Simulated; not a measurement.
The numbers below are computed, except where a source is named.
Species: the nobelium ion No5+. Configuration: [Rn] 5f11. Code: a radial shooting solver on a logarithmic mesh with Libxc functionals. Model: Dirac Kohn-Sham, PBE, spin-unpolarised, spherical densities, finite nucleus; open shells are shared between the two j in proportion to 2j + 1; Fermi nuclear charge, rms radius 5.9 fm (estimated from 0.836 A^(1/3) + 0.57 fm).

Unscreened Slater integrals over Kohn-Sham orbitals (cm^-1). Large and small components are both included.

F0(5f7/2,5f7/2): 207090
F2(5f7/2,5f7/2): 104250
F4(5f7/2,5f7/2): 68671
F6(5f7/2,5f7/2): 50660
F0(5f7/2,5f5/2): 209530
F2(5f7/2,5f5/2): 105460
F4(5f7/2,5f5/2): 69490
G2(5f7/2,5f5/2): 105260
G4(5f7/2,5f5/2): 69379
G6(5f7/2,5f5/2): 51197
F0(5f7/2,6p3/2): 153810
F2(5f7/2,6p3/2): 64463
G2(5f7/2,6p3/2): 35891
G4(5f7/2,6p3/2): 27647
F0(5f7/2,6p1/2): 172650
G4(5f7/2,6p1/2): 40681
F0(5f5/2,5f5/2): 212070
F2(5f5/2,5f5/2): 106800
F4(5f5/2,5f5/2): 70418
F0(5f5/2,6p3/2): 154640
F2(5f5/2,6p3/2): 63640
G2(5f5/2,6p3/2): 34071
G4(5f5/2,6p3/2): 26461
F0(5f5/2,6p1/2): 173880
G2(5f5/2,6p1/2): 53063
F0(6p3/2,6p3/2): 133080
F2(6p3/2,6p3/2): 73430
F0(6p3/2,6p1/2): 142470
G2(6p3/2,6p1/2): 71243
F0(6p1/2,6p1/2): 155470

Cost: the run behind this needed 0.25 s of wall time on one thread (processor not recorded).
